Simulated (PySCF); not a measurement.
Two species compared at the same levels of theory.

First species: C₉H₁₂O₅.
Geometry (PBE0-D3(BJ)/def2-SVP, Å), atoms numbered from 1 in this order:
```xyz
26
C9H12O5 angstrom
C     -4.0463    0.1484    0.3809
C     -3.0064   -0.6435    0.1182
C     -1.9015   -0.2968   -0.8187
O     -1.4976   -1.3912   -1.6425
C     -0.1599   -1.3528   -1.1370
C     -0.4860   -0.1867   -0.2176
C     -0.1815   -0.1474    1.2762
O      0.5783    1.0628    1.1269
C      0.3093    1.1229   -0.2546
O      1.4473    1.1158   -1.0644
C      2.6796    1.2188   -0.4342
C      3.0942   -0.0459    0.2855
O      2.5245   -1.1036    0.2394
O      4.2179    0.1510    0.9785
H     -4.1653    1.1147   -0.1207
H     -4.8180   -0.1353    1.1011
H     -2.9079   -1.6150    0.6181
H     -2.1760    0.5917   -1.4205
H      0.1298   -2.2846   -0.6244
H      0.5905   -1.1203   -1.9088
H     -1.0577    0.0049    1.9274
H      0.4385   -0.9763    1.6520
H     -0.2850    2.0202   -0.5196
H      2.7380    2.0537    0.2846
H      3.4268    1.4130   -1.2201
H      4.4442   -0.6945    1.3957
```

Second species: C6H12P2.
SMILES: `CP(C)P1C=CCC1`

Levels: CAM-B3LYP/def2-SVPD for HOMO energy, LUMO energy, HOMO–LUMO gap and static isotropic polarisability; TDDFT CAM-B3LYP/def2-SVPD for lowest singlet excitation; TDA CAM-B3LYP/def2-SVPD for lowest triplet excitation (Tamm–Dancoff). Geometries: PBE0-D3(BJ)/def2-SVP. All species are isolated and taken at one optimised geometry, non-relativistic unless stated. Electronic properties by PySCF.

```
                                property  column X  column Y
                             HOMO energy  -7.03 eV  -8.69 eV
                             LUMO energy   0.66 eV   0.83 eV
                           HOMO–LUMO gap   7.69 eV   9.52 eV
               lowest singlet excitation   4.75 eV   6.02 eV
lowest triplet excitation (Tamm–Dancoff)   3.66 eV   4.30 eV
         static isotropic polarisability  124.1 au  119.2 au
```

Task: Which column belongs to which species?

Result: Column X is the second species and column Y the first. The first has 26 atoms and 106 electrons, the second 20 and 78.

Task: How does each property change from the first species to the second?

Result: HOMO energy +1.66 eV; LUMO energy -0.17 eV; HOMO–LUMO gap -1.83 eV; lowest singlet excitation -1.27 eV; lowest triplet excitation (Tamm–Dancoff) -0.64 eV; static isotropic polarisability +4.9 au.

On the first: In wavenumbers S1 is 48500 cm⁻¹ (1 eV = 8065.54 cm⁻¹). The polarisability is 17.66 Å³ as a volume (1 au = 0.148185 Å³), or 1.12 au for each of the 106 electrons.

On the second: S1 lies 2.94 eV below the HOMO–LUMO gap; its leading configuration is HOMO→LUMO, weight 0.94. The principal polarisabilities are 105.8, 116.7 and 149.9 au; their mean is the isotropic value.

One conformer stands for the species.

Timing: of two timed runs behind this (TDDFT CAM-B3LYP/def2-SVPD; inputs of 20 to 26 atoms), the shorter took 3 min of wall time and the longer 4.4 min, on 1 to 2 threads of Arm Neoverse N1 or Intel Xeon at 2.6 GHz. The hosts were shared, so the times are rough.
